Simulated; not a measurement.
Reaction (redistribution): `C[SiH]1[O][AlH]1` + `OB(O)F` → `[O]1[AlH][SiH2]1` + `COB(O)F`

Isolated molecules relaxed with PBE0-D4/def2-TZVP; ΔE leaves out vibrations. CBS: MP2 limit from def2 TZ/QZ plus the TZ coupled-cluster correction, frozen cores. DFT in def2-TZVPP. Each species was taken in one conformer, which may not be the lowest.

`C[SiH]1[O][AlH]1`:

Cartesian coordinates in Å:
```
C 0.013 -0.668 -1.387
Si -0.501 -0.181 0.337
O 0.751 -0.055 1.457
Al 0.203 1.597 1.575
H -0.844 -0.617 -2.065
H 0.803 -0.024 -1.776
H 0.376 -1.701 -1.383
H -1.589 -1.108 0.767
H 0.788 2.758 2.474
```

`OB(O)F`:

Z-matrix (Å, degrees):
```
B
O 1 1.352
F 1 1.333 2 117.9
O 1 1.360 2 121.6 3 180.0
H 2 0.960 1 112.5 3 -180.0
H 4 0.960 1 113.1 2 -180.0
```

`[O]1[AlH][SiH2]1`:

```xyz
6

O    -0.387    0.652   -0.788
Al   -1.206    0.125    0.654
Si    0.874   -0.281   -0.163
H    -2.664    0.449    1.163
H     1.274   -1.431   -1.021
H     2.110    0.486    0.154
```

`COB(O)F`:

Cartesian coordinates in Å:
```
C 0.153 1.307 0.351
O -0.617 0.461 -0.480
B -0.424 -0.868 -0.524
O 0.522 -1.499 0.225
F -1.206 -1.577 -1.344
H 0.671 2.037 -0.274
H 0.885 0.747 0.934
H -0.518 1.839 1.028
H 0.535 -2.447 0.082
```

```tsv
level	ΔE (eV)
B2PLYP	1.02
r2SCANh	1.08
```

Problem. What does CCSD(T)/CBS give? (Estimate.)

Solution. Computed: +1.07 eV. The listed levels differ from it by -0.05, 0.01 eV.

Largest T1 diagnostic among the species: 0.016.

In def2-TZVPP, CCSD(T) changes the Hartree–Fock value by +0.14 eV (the triples alone add +0.02 eV) and MP2 changes it by +0.22 eV. Leaving LDA and LC-ωPBE aside and taking each functional with its dispersion term where it has one, the values, not all of them listed here, spread over 0.11 eV, from BLYP-D4 to PBE-QIDH. At CCSD(T), def2-SVP lies −0.19 eV from the extrapolated value and def2-TZVPP −0.03 eV.

CCSD(T)/CBS has its own doubt, a few kJ/mol and more with outer-core shells, so smaller differences from it don't rank the levels.

Wall-clock times of runs on species here (6 to 9 atoms): CCSD(T)/def2-SVP single point (4 runs), 0.7 to 10 s each; BLYP-D4/def2-TZVPP single point (4 runs), 1.1 to 4.3 s each; PBE0-D4/def2-TZVPP single point (4 runs), 1.2 to 6 s each; PBE0-D4/def2-TZVP relaxation (4 runs), 10 to 52 s each; CCSD(T)/def2-TZVPP single point (4 runs), 12 s to 2.7 min each; PBE0-D4/def2-TZVP vibrational analysis (4 runs), 36 s to 2.7 min each. They ran on 2 threads of Arm Neoverse V1 (where recorded). Some hosts were shared, and the program was a development build.
